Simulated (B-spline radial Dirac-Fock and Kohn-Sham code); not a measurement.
# Internal conversion coefficients of Es at 24.5 keV

Z = 99 (einsteinium), transition energy 24.5 keV. Model: a Dirac-Hartree-Slater potential of the neutral atom with a Latter tail (no hole, which puts coefficients of high multipoles low close above an edge), finite nucleus with surface currents. Program: a radial finite-basis atomic code. The K shell is not open to conversion at this energy. Subshells that would emit electrons below 1 keV are left out.

```
subshell  electron energy (keV)        E4        E5      M2        M3        M5
      L3                   4.09  8.51e+06  5.14e+07   22600  1.04e+07  1.09e+10
      M1                  17.55     86000  1.76e+06   11700    511000  3.31e+08
      M2                  17.93  1.22e+07  3.64e+08     642     18800  9.81e+06
      M3                  19.25  8.59e+06  2.27e+08    6880  3.68e+06  2.16e+10
      M4                  19.87  2.39e+07  3.15e+09     138     41000  2.39e+08
      M5                  20.13  2.75e+07  3.09e+09    4.78     99200  2.40e+10
      N1                  22.64     49200  1.49e+06    3460    175000  1.89e+08
      N2                  22.83  4.82e+06  1.88e+08     203      7340  6.78e+06
      N3                  23.18  3.01e+06  9.59e+07    1980  1.10e+06  8.52e+09
      N4                  23.48  8.33e+06  1.25e+09    45.5     14300  1.11e+08
      N5                  23.54  9.54e+06  1.20e+09    1.53     33200  9.08e+09
      N6                  23.93     31600  6.01e+07  0.0525       121  2.05e+07
      N7                  23.94     92800  8.52e+07  0.0192      3.49  2.10e+08
   total                         1.13e+08  1.05e+10   49400  1.64e+07  8.02e+10
```

Problem. For a pure E5 transition, what fraction of decays emits a photon?

Solution. 1/(1 + α) = 9.56e-11 with the total α = 1.05e+10; the total includes the outer subshells that are not listed.

Values without a named source are computed, but for edge energies of neutral atoms, which are taken from tables.
